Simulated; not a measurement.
The mean radii <r> (bohr) of the occupied orbitals of an atom or ion are listed with their occupations. All-electron calculation, Dirac Kohn-Sham, BLYP, spin-unpolarised, spherical densities, finite nucleus; Fermi nuclear charge, rms radius of each element as measured or else 0.836 A^(1/3) + 0.57 fm. Program: a radial shooting solver on a logarithmic mesh with Libxc functionals.

| orbital | occ. | <r> |
|---|---|---|
| 1s1/2 | 2 | 0.01434 |
| 2s1/2 | 2 | 0.05940 |
| 2p1/2 | 2 | 0.04828 |
| 2p3/2 | 4 | 0.05806 |
| 3s1/2 | 2 | 0.1526 |
| 3p1/2 | 2 | 0.1433 |
| 3p3/2 | 4 | 0.1600 |
| 3d3/2 | 4 | 0.1379 |
| 3d5/2 | 6 | 0.1429 |
| 4s1/2 | 2 | 0.3059 |
| 4p1/2 | 2 | 0.3009 |
| 4p3/2 | 4 | 0.3251 |

Name the element and its charge. Open shells, if any, fill j = l - 1/2 first.

Answer. Z = 89, actinium, charge +53: Ac53+ in [Kr]. The 1s radius gives Z: for a bare nucleus <r> = (2 gamma + 1)/(2Z) with gamma = sqrt(1 - (Z/c)^2), 0.01416 bohr for Z = 89, and screening makes it slightly larger (0.01434 here). The occupations add up to 36, and the charge is Z minus that.

The run behind this took 0.11 s of wall time on one thread (processor not recorded).
